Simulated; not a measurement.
`N=C1O[CH]1[Zn][F]` + H₂ → `N=C1CO1` + `[F][ZnH]` at 400 K and 1 bar (hydrogenolysis of a C–Zn bond).

Program: an electronic-structure code. Geometries: PBE0-D4/def2-TZVP. ΔE: electronic, gas phase. CCSD(T)/CBS is the MP2 limit (def2-TZVPP, def2-QZVPP) plus CCSD(T) − MP2 in def2-TZVPP, frozen cores. This one scheme is used for every species. Scalar relativity is left out up to krypton. Each species was taken in one conformer, which may not be the lowest.

```csv
species,CCSD(T)/CBS energy (Eh),H − E (kJ/mol),S (J/(mol·K))
`N=C1O[CH]1[Zn][F]`,-2085.30893,141.7,376.1
H₂,-1.17544,38.0,139.0
`N=C1CO1`,-207.70431,153.1,284.4
`[F][ZnH]`,-1878.79355,36.6,246.9
```

H − E and S are ideal-gas, rigid-rotor, harmonic terms from PBE0-D4/def2-TZVP, for one conformer and one mirror image of each species. For small species the MP2-based limit differs from directly extrapolated CCSD(T) by up to some mEh (0.8 for H₂); such offsets cancel only in part. 1 Eh = 2625.50 kJ/mol, R = 8.31446 J/(mol·K).

By hand: ΔE, ΔH, ΔS and ΔG.

ΔE = (-207.70431) + (-1878.79355) − (-2085.30893) − (-1.17544) = -0.01349 Eh = -35.4 kJ/mol. Δ(H − E) = 153.1 + 36.6 − 141.7 − 38.0 = 10.0, so ΔH = -25.4 kJ/mol. ΔS = 284.4 + 246.9 − 376.1 − 139.0 = 16.2 J/(mol·K). ΔG = -25.4 − 400 × (16.2)/1000 = -31.9 kJ/mol.

By hand: the equilibrium constant, and the temperature at which ΔG would vanish if ΔH and ΔS stayed fixed.

log₁₀ K = −ΔG/(RT ln 10) = 4.2. ΔH and −TΔS have one sign here, so there is no such temperature.

ΔH outweighs TΔS. A doubt of 5 kJ/mol in ΔE shifts log₁₀ K by 0.7 here. Other conformers and mirror images would add mixing entropy, several J/(mol·K) or more a flexible species. These are equilibria of isolated gas molecules and say nothing of rates. Largest T1 diagnostic: 0.018 (customary marks: 0.02 for closed shells, 0.045 for open ones).

Wall-clock times of runs on species here (2 to 8 atoms): CCSD(T)/def2-QZVPP single point, 0.15 s on 2 threads; PBE0-D4/def2-TZVP relaxation (4 runs), 0.15 to 35 s each on 2 to 4 threads; CCSD(T)/def2-TZVPP single point (2 runs), 0.1 to 32 s each on 2 threads; PBE0-D4/def2-TZVP vibrational analysis (4 runs), 0.15 s to 2.6 min each on 2 to 4 threads. They ran on various AMD EPYC, Arm Neoverse and Intel Xeon processors (where recorded). Some hosts were shared with other jobs. The program was a development build.
